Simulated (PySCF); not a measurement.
An unknown gives this computed stick spectrum. The calculation used TDDFT CAM-B3LYP/def2-SVPD, vertical, gas phase, core orbitals frozen in the response (PySCF 2.14.0, density-fitted response routines). Geometries: GFN2-xTB, one conformer each.

| state | ν̃ (cm⁻¹) | f | main configurations (H = HOMO, L = LUMO) |
| --- | --- | --- | --- |
| S1 | 32190 | 0.0009 | H-1→L (85%) |
| S2 | 38730 | 0.012 | H-2→L (67%), H→L (17%), H-3→L (9%) |
| S3 | 43490 | 0.215 | H→L (41%), H-2→L (24%), H-3→L (12%) |
| S4 | 50310 | 0.125 | H-3→L (29%), H→L+1 (21%), H→L (21%) |
| S5 | 51110 | 0.0038 | H-3→L (21%), H→L+1 (18%), H-2→L+1 (12%) |
| S6 | 53810 | 0.011 | H→L+4 (61%), H→L+3 (19%), H→L+6 (9%) |
| S7 | 55070 | 0.021 | H→L+2 (65%), H→L+1 (15%) |
| S8 | 57330 | 0.105 | H→L+1 (26%), H→L+3 (13%), H-1→L+1 (12%) |

Orbital energies (eV): HOMO-3 -10.21, HOMO-2 -9.94, HOMO-1 -9.43, HOMO -8.90, LUMO -0.94, LUMO+1 0.74, LUMO+2 0.83.

Question: Which candidate is it? All have the formula C4H7OPSi.
A. `CC(=O)C#C[SiH2]P`
B. `C#C[P@@]1(=O)C[C@H]1[SiH3]`
C. `o1c(pcc1[SiH3])C`

Answer: A. Its S1, at 3.99 eV, is the lowest among the candidates; the nearest of the others has S1 at 5.18 eV. S1 is HOMO-1→LUMO (85%). Löwdin shares by element: HOMO phosphorus 55%, carbon 19% or more, silicon 9% (atoms not listed hold the other 17%); LUMO carbon 57% or more, oxygen 22% (atoms not listed hold the other 21%). At the same level the other candidates give, for their lowest levels:
- `C#C[P@@]1(=O)C[C@H]1[SiH3]`: 5.50 eV (f 0.003); 5.91 eV (f 0.081); 6.14 eV (f 0.001); 6.41 eV (f 0.011); 6.49 eV (f 0.044); T1 4.82 eV; HOMO -8.62, LUMO 0.32 eV
- `Cc1oc([SiH3])cp1`: 5.18 eV (f 0.166); 5.74 eV (f 0.055); 5.99 eV (f 0.009); 6.05 eV (f 0.002); 6.23 eV (f 0.007); T1 3.15 eV; HOMO -7.74, LUMO 0.25 eV

Conformer computed: `[CH3:1][C:2](=[O:3])[C:4]#[C:5][SiH2:6][PH2:7]`: H–P7–Si6–C5 43°, H–P7–Si6–C5 -50°.
Triplets come from the Tamm–Dancoff approximation.

Time and hardware: 3 timed runs behind this (TDDFT CAM-B3LYP/def2-SVPD; inputs of 14 atoms) took 39 to 74 s of wall time each, on one thread of various Arm Neoverse processors. The hosts were shared with other jobs.
